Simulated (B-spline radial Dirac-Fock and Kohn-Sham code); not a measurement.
## X-ray form factors of mendelevium in several charge states

Calculated with an atomic code on a B-spline grid, using relativistic Hartree-Fock (Dirac-Fock) wave functions, averaged over the configuration.

Configurations: Md⁸⁺ [Rn] 5f7; Md¹⁰⁺ [Rn] 5f5; Md¹²⁺ [Xe] 4f14 5d10 5f7 6s2 6p2; Md¹⁴⁺ [Xe] 4f14 5d10 5f6 6s2 6p1. The first column is f₀ of Md⁸⁺, the others are differences from it.

```csv
s (Å⁻¹),Md⁸⁺,Δ Md¹⁰⁺,Δ Md¹²⁺,Δ Md¹⁴⁺
0,93.000,-2.000,-4.000,-6.000
0.05,92.375,-1.936,-3.833,-5.773
0.1,90.568,-1.755,-3.364,-5.134
0.15,87.763,-1.490,-2.680,-4.194
0.2,84.224,-1.187,-1.898,-3.106
0.25,80.244,-0.887,-1.138,-2.025
0.3,76.093,-0.622,-0.491,-1.079
0.35,71.988,-0.408,-0.013,-0.347
0.4,68.080,-0.246,+0.284,+0.145
0.45,64.451,-0.131,+0.417,+0.414
0.5,61.129,-0.052,+0.424,+0.501
0.6,55.363,+0.041,+0.238,+0.357
0.7,50.557,+0.086,+0.011,+0.091
0.8,46.462,+0.099,-0.123,-0.094
0.9,42.908,+0.085,-0.152,-0.156
1,39.786,+0.054,-0.116,-0.134
1.1,37.019,+0.017,-0.057,-0.077
1.2,34.544,-0.015,-0.003,-0.020
1.4,30.250,-0.048,+0.047,+0.037
1.6,26.589,-0.043,+0.038,+0.030
```
